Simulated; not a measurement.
`[OH][Zn][O][SiH3]`. Total charge 0; spin multiplicity 1.

Cartesian coordinates in Å:
```
O 1.067 -3.042 0.457
Zn 0.759 -1.328 0.190
O 0.591 0.377 -0.188
Si -0.505 1.559 -0.378
H 0.658 -3.412 1.241
H 0.185 2.799 -0.823
H -1.534 1.197 -1.396
H -1.221 1.850 0.898
```

(1) List the harmonic frequencies (cm⁻¹, unscaled) at PBE0-D4/def2-TZVP. (Estimate.)

(2) Is this a minimum?

(3) Give the ideal-gas thermochemistry at 298.15 K and 1 bar (rigid rotor, harmonic oscillator; point group C1, symmetry number 1).

(4) And at 400, 500, 600, 800 and 1000 K?

(5) Rotational constants (cm⁻¹)?

Results:

(1) The program gave: 23, 43, 70, 164, 174, 468, 709, 725, 732, 792, 954, 959, 994, 1058, 2185, 2192, 2219, 3909.

(2) Yes, all 18 modes are real.

(3) Zero-point energy 109.9 kJ/mol; H(298) − E = 131.8 kJ/mol; entropy 372.4 J/(mol·K), of which translation 169.5, rotation 107.9, vibration 95.0; G(298) − E = 20.7 kJ/mol. Modes under 100 cm⁻¹ are hindered rotations or soft bends, so the harmonic entropy is rough.

(4) 
```csv
T (K),H − E (kJ/mol),S (J/mol/K),G − E (kJ/mol)
400,142.6,403.5,-18.8
500,154.5,430.0,-60.5
600,167.3,453.4,-104.7
800,195.2,493.4,-199.5
1000,225.1,526.7,-301.6
```

(5) 1.366, 0.04733, 0.04659.

Wall-clock times of runs on this molecule (8 atoms): PBE0-D4/def2-TZVP relaxation, 67 s; PBE0-D4/def2-TZVP vibrational analysis, 68 s. They ran on 4 threads of Arm Neoverse V2. The hosts were shared with other jobs. The program was a development build.
